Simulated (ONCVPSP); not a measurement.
**LDA (Perdew-Wang 92) ONCV dataset for Au, scalar-relativistic all-electron reference.**

Au, optimised norm-conserving Vanderbilt (ONCV), made with ONCVPSP 4.0.1 (LDA (Perdew-Wang 92), scalar-relativistic). Core [Kr] 4d10 4f14, reference 5s2 5p6 5d10 6s1. Waves: 5s+6s: rc 1.75 bohr, ncon 5, nbas 7, qcut 7.1 1/bohr, 2 projectors; 5p: rc 1.60 bohr, ncon 4, nbas 7, qcut 8.8 1/bohr, 2 projectors, debl 2.7 Ha; 5d: rc 2.05 bohr, ncon 4, nbas 8, qcut 6.9 1/bohr, 2 projectors, debl 3.6 Ha. Local part: polynomial inside 1.45 bohr (lpopt 5, dvloc0 -1 Ha). Core correction: Teter function, fcfact 3.25, rcfact 1.35.

All-electron outer shells of the reference configuration (LDA (PZ), scalar-relativistic, ld1.x):

```
shell  level (eV)  outermost node (bohr)  outermost maximum (bohr)
   5s     -108.78                   0.48                      0.84
   4f      -81.59                      –                      0.37
   5p      -60.06                   0.52                      0.96
   5d       -7.12                   0.56                      1.21
   6s       -6.09                   1.11                      2.32
```

Task: Does the generator finish with these settings?

Result: No. ONCVPSP 4.0.1 stopped with "test_data: must have ncon+3 <= nbas <= ncon+5, l= 0": the input breaks a rule of the program on the basis size: nbas must lie between ncon + 3 and ncon + 5.

Cost: the ONCVPSP run behind this lasted 0.01 s of wall time on one thread (processor not recorded).
